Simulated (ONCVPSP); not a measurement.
How hard is this protactinium (Pa) ONCV potential?

ONCVPSP 4.0.1 input, shortened (lines: element, Z, core and valence counts, functional; n l f; lmax; l rc ep ncon nbas qcut; lloc lpopt rc5 dvloc0; l nproj debl; icmod fcfact rcfact), LDA (Perdew-Zunger), scalar-relativistic:

```
  Pa 91.00   13    6        3      upf
    1    0    2.00
    2    0    2.00
    2    1    6.00
    3    0    2.00
    3    1    6.00
    3    2   10.00
    4    0    2.00
    4    1    6.00
    4    2   10.00
    4    3   14.00
    5    0    2.00
    5    1    6.00
    5    2   10.00
    5    3    2.00
    6    0    2.00
    6    1    6.00
    6    2    1.00
    7    0    1.75
    7    1    0.25
    3
    0    2.60    0.00    3    6    5.30
    1    3.50    0.00    4    9    4.10
    2    4.00    0.00    4    9    3.50
    3    1.40    0.00    4    8    6.80
    4    2    1.30    2.00
    0    2    2.50
    1    2    3.30
    2    2    1.70
    3    3    2.70
    3    3.75    1.30
```

**Question.** For each optimised wave give the share of its norm inside rc, the residual kinetic energy above qcut (Ha) and the cutoffs (Ha) for errors of 10, 1, 0.1 and 0.01 mHa per electron.

**Answer.**

```json
{"wave": "6s", "norm inside rc": "0.975", "residual KE": "3.7e-07", "10 mHa": "6.5", "1 mHa": "8.9", "0.1 mHa": "10.7", "0.01 mHa": "12.2"}
{"wave": "7s", "norm inside rc": "0.112", "residual KE": "2.5e-07", "10 mHa": "4.9", "1 mHa": "8.2", "0.1 mHa": "10.3", "0.01 mHa": "11.9"}
{"wave": "6p", "norm inside rc": "0.984", "residual KE": "3.1e-08", "10 mHa": "3.6", "1 mHa": "4.8", "0.1 mHa": "5.9", "0.01 mHa": "6.6"}
{"wave": "7p", "norm inside rc": "0.091", "residual KE": "3.4e-08", "10 mHa": "2.4", "1 mHa": "3.7", "0.1 mHa": "4.8", "0.01 mHa": "5.7"}
{"wave": "6d", "norm inside rc": "0.750", "residual KE": "1.2e-06", "10 mHa": "2.9", "1 mHa": "3.9", "0.1 mHa": "4.8", "0.01 mHa": "5.5"}
{"wave": "d projector 2", "norm inside rc": "0.254", "residual KE": "2.0e-04", "10 mHa": "4.1", "1 mHa": "5.3", "0.1 mHa": "7.3", "0.01 mHa": "18.3"}
{"wave": "5f", "norm inside rc": "0.491", "residual KE": "8.6e-02", "10 mHa": "77.7", "1 mHa": "133.5", "0.1 mHa": "163.4", "0.01 mHa": "229.1"}
{"wave": "f projector 2", "norm inside rc": "0.081", "residual KE": "8.0e-02", "10 mHa": "30.7", "1 mHa": "59.5", "0.1 mHa": "157.5", "0.01 mHa": "188.6"}
{"wave": "f projector 3", "norm inside rc": "0.067", "residual KE": "1.9e-01", "10 mHa": "34.6", "1 mHa": "79.8", "0.1 mHa": "149.2", "0.01 mHa": "206.0"}
```

The occupied waves need 134 Ha and 163 Ha for 1 and 0.1 mHa. Note: no bound ghost flagged; GHOST(+) flagged for s at 58.4 eV, f at 163.9 eV, d at 209.5 eV.

Cost: the ONCVPSP run behind this needed 6.4 s of wall time on one thread (processor not recorded).
